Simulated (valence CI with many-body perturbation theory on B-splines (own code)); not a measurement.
# Which ion has this spectrum?

A relativistic CI+MBPT calculation for an atom or ion with 8 electrons gives these levels (× 10³ cm⁻¹):

```tsv
J	Parity	E	g
2	even	0.00	1.29
0	even	653.49	
1	even	27042	1.45
2	even	27184	1.10
2	odd	31477	1.44
1	odd	32371	1.13
0	even	54584	
0	odd	58670	
1	odd	59013	1.25
0	even	64226	
2	odd	100633	1.46
1	odd	100728	1.12
1	even	101976	1.45
2	even	101979	1.13
```

The energies are calculated, and their last digits are not significant.

(1) Which is it?
A. Ac81+
B. U84+
C. Pa83+
D. Ra80+

## Answers

(1) A. Ac81+, ground level (2s^2 2p1/2^2 2p3/2^2) J=2.

The run behind this took 4 min on one thread of Intel Xeon at 2.3 GHz. The host was shared with other jobs.
